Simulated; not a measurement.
Neutral oxygen, configuration [He] 2s2 2p4. All-electron calculation, non-relativistic Kohn-Sham, revPBE, spin-polarised, spherical densities, point nucleus; open shells are filled with parallel spins first. Program: a radial shooting solver on a logarithmic mesh with Libxc functionals.

Local quantities along the radius. ELF = 1/(1 + alpha^2) is the electron localisation function; alpha = (tau - tau_W)/tau_unif compares the Pauli kinetic energy density with that of the uniform gas (summed over spins).

```
   r/bohr * ELF (the largest magnitude, 1, reaches the edge; | marks zero)
 0.007766 |                                                      *
 0.008617 |                                                      *
 0.009561 |                                                      *
  0.01069 |                                                      *
  0.01187 |                                                      *
  0.01327 |                                                      *
  0.01473 |                                                      *
  0.01634 |                                                      *
  0.01828 |                                                      *
  0.02028 |                                                      *
   0.0225 |                                                      *
  0.02517 |                                                      *
  0.02793 |                                                      *
  0.03099 |                                                      *
  0.03466 |                                                      *
  0.03846 |                                                      *
  0.04302 |                                                      *
  0.04774 |                                                      *
  0.05297 |                                                      *
  0.05925 |                                                      *
  0.06574 |                                                      *
  0.07295 |                                                      *
  0.08159 |                                                      *
  0.09053 |                                                      *
   0.1005 |                                                      *
   0.1124 |                                                      *
   0.1247 |                                                      *
   0.1395 |                                                      *
   0.1547 |                                                      *
   0.1717 |                                                     *
    0.192 |                                                    *
   0.2131 |                                                 *
   0.2364 |                                           *
   0.2645 |                                *
   0.2935 |                   *
   0.3282 |          *
   0.3642 |      *
   0.4041 |     *
    0.452 |       *
   0.5016 |            *
   0.5565 |                     *
   0.6225 |                               *
   0.6907 |                                      *
   0.7664 |                                           *
   0.8572 |                                             *
   0.9512 |                                              *
    1.064 |                                               *
    1.181 |                                              *
     1.31 |                                             *
    1.465 |                                            *
    1.626 |                                         *
    1.804 |                                      *
    2.018 |                                *
    2.239 |                          *
    2.484 |                  *
    2.779 |           *
    3.083 |      *
    3.449 |   *
    3.827 | *
    4.246 |*
    4.749 *
     5.27 *
```

On this mesh the ELF has minima near r = 0.40 bohr, which separate the shells, and maxima near 1.1 (0.86).

Timing: the calculation behind this took 0.1 s of wall time on one thread of Intel Xeon Platinum 8488C. The host was shared with other jobs.
